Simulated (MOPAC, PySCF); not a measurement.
[Ag(CNH)(CH3)], neutral singlet in the gas phase. 

Cartesian coordinates (Å):
```xyz
8

Ag    -0.0512     0.0541    -0.1335
N     -1.3838     1.0750    -2.8540
C     -0.8977     0.7002    -1.8572
H     -1.8014     1.3972    -3.7106
C      0.8179    -0.6049     1.6282
H      1.8883    -0.3399     1.6714
H      0.7423    -1.7013     1.7273
H      0.3282    -0.1563     2.5095
```
Charge 0, multiplicity 1.

All levels are single points at this geometry (r2SCAN-D4/def2-SVP); Pople sets use spherical d functions. Orbital energies aren't observables, and empty levels follow the basis.

B3LYP/LANL2DZ in PySCF gives dipole (D) = 7.26.

Problem. Estimate the dipole (D) from each of these levels: TPSSh-D3(BJ)/def2-TZVP in PySCF; M06-2X/6-31G* (LANL2DZ on Ag) in PySCF; PBE/6-31G* (LANL2DZ on Ag) in PySCF; HF/6-31G* (LANL2DZ on Ag) in PySCF; PM6 in MOPAC.

Solution. 
```json
[
 {"level": "TPSSh-D3(BJ)/def2-TZVP in PySCF", "dipole (D)": "6.96"},
 {"level": "M06-2X/6-31G* (LANL2DZ on Ag) in PySCF", "dipole (D)": "7.76"},
 {"level": "PBE/6-31G* (LANL2DZ on Ag) in PySCF", "dipole (D)": "6.84"},
 {"level": "HF/6-31G* (LANL2DZ on Ag) in PySCF", "dipole (D)": "8.38"},
 {"level": "PM6 in MOPAC", "dipole (D)": "7.23"}
]
```
